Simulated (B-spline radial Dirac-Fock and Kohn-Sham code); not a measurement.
Widths and yields of inner-shell holes in Cm

System: the Cm atom, configuration [Rn] 5f5 6d3 7s2 (not the ground configuration).

Calculated with a radial B-spline solver, using a relativistic independent-particle model: LDA orbitals of the hole state, radiative multipoles to third order, Auger rates from the Coulomb interaction with a continuum orbital, Dirac-Fock energies.

Partial widths are in eV. Coster-Kronig decay leaves a hole in the same principal shell; its rates are the weakest part of the model, often 1.5 to 2.5 times too large and more for N holes. Holes without an open Auger channel, or with an unreliable SCF state, are not listed.

```csv
hole,radiative,Auger,Coster-Kronig,total,fluorescence yield,lifetime (fs)
K (1s),108,2.22,0,110,0.980,0.00599
L1 (2s),3.06,2.31,11.5,16.9,0.181,0.0390
L2 (2p1/2),5.25,3.14,2.53,10.9,0.480,0.0602
L3 (2p3/2),4.37,4.82,0,9.19,0.476,0.0716
M1 (3s),0.151,1.76,18.1,20.0,?,?
M2 (3p1/2),0.163,1.85,13.4,15.4,0.0106,0.0427
M3 (3p3/2),0.183,2.67,8.60,11.5,0.0160,0.0575
M4 (3d3/2),0.239,3.66,0.342,4.24,0.0563,0.155
M5 (3d5/2),0.220,3.94,0,4.16,0.0529,0.158
N1 (4s),0.00956,0.517,14.5,15.0,0.000636,0.0438
N2 (4p1/2),0.0117,0.555,11.8,12.4,0.000943,0.0532
N3 (4p3/2),0.00827,0.634,8.71,9.35,0.000885,0.0704
N4 (4d3/2),0.00534,0.765,6.08,6.85,0.000779,0.0960
N5 (4d5/2),0.00407,0.873,5.67,6.55,0.000621,0.101
N6 (4f5/2),0.000192,0.410,0.000656,0.411,0.000467,1.60
N7 (4f7/2),0.000172,0.499,0,0.499,0.000345,1.32
```

Task: What are the fluorescence yield and the lifetime of the M1 (3s) hole?

Result: The yield is the radiative width over the total, 0.00755, and the lifetime is ħ/Γ = 0.0329 fs.
